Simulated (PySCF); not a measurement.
# NMR parameters of NiCpCl(PH3)

NiCpCl(PH3), C5H8ClNiP, point group C1.

Geometry:
```csv
atom,x (Å),y (Å),z (Å)
Ni1,0.289,-0.033,-0.472
C2,-0.755,-0.345,1.271
C3,-0.342,1.043,1.266
C4,1.051,1.061,1.201
C5,1.508,-0.312,1.186
C6,0.399,-1.171,1.343
H7,-1.789,-0.688,1.312
H8,-1.009,1.904,1.260
H9,1.690,1.938,1.108
H10,2.548,-0.619,1.085
H11,0.420,-2.258,1.384
Cl12,1.777,-0.013,-2.051
P13,-1.140,-0.117,-2.053
H14,-1.105,0.946,-2.989
H15,-2.548,-0.163,-1.837
H16,-1.028,-1.209,-2.947
```

GIAO calculations in PySCF 2.14.0 with density-fitted response routines on the PBE0-D3(BJ)/def2-SVP structure: isolated species, non-relativistic, equivalent atoms averaged; basis pcSseg-1 (pcSseg-2 on Ni).

Q: Give the isotropic shieldings (ppm) with B3LYP, PBE, PBE0.

A: 
| atoms | environment | B3LYP | PBE | PBE0 |
| --- | --- | --- | --- | --- |
| Ni1 | Ni bonded to 5 C, Cl, P | -5876 | -3925 | -6904 |
| Cl12 | chlorine bonded to Ni | 1672 | 1532 | 1753 |
| P13 | phosphorus bonded to Ni, 3 H | 413.3 | 428.8 | 433.3 |
| C2/C3/C4/C5/C6 | carbon bonded to 2 C, Ni, H | 82.8 | 84.3 | 89.5 |
| H7/H8/H9/H10/H11 | hydrogen on a carbon bonded to 2 C, Ni | 26.63 | 26.34 | 26.51 |
| H14/H15/H16 | hydrogen on a phosphorus bonded to Ni | 27.14 | 26.59 | 26.96 |
| HOMO–LUMO gap (eV) | – | 3.25 | 1.02 | 3.79 |

Q: And the chemical shifts, against references computed in the same way?

A: 
```tsv
atoms	nucleus, reference	B3LYP	PBE	PBE0
Cl12	³⁵Cl, HCl	-742	-599	-810
P13	³¹P, H3PO4	-115.9	-133.2	-123.2
C2/C3/C4/C5/C6	¹³C, TMS	96.5	95.8	94.9
H7/H8/H9/H10/H11	¹H, TMS	4.76	4.86	4.75
H14/H15/H16	¹H, TMS	4.24	4.61	4.31
```

Q: Which part of the shielding of Ni1 depends on the functional?

A: Diamagnetic: B3LYP 2289, PBE 2289, PBE0 2289 ppm; paramagnetic: B3LYP -8165, PBE -6214, PBE0 -9193 ppm. The diamagnetic part, set mainly by inner electrons, hardly moves; the paramagnetic part goes with low-lying magnetically allowed excitations and carries the spread.

The averaged C atoms aren't alike in the static structure (σ from 74 to 103 ppm); the average presumes fast exchange among these sites. Experimental scales use liquid or dissolved standards, which lie at an offset from isolated H3PO4.

Wall times with 16 atoms in the input: B3LYP/pcSseg-1 Ni:pcSseg-2 NMR shielding, 4.3 min; PBE0/pcSseg-1 Ni:pcSseg-2 NMR shielding, 14 min; PBE/pcSseg-1 Ni:pcSseg-2 NMR shielding, 30 min. They ran on one thread of Intel Xeon at 2.5 GHz. This isn't a like-for-like benchmark. The hosts were shared with other jobs, which can slow a run.
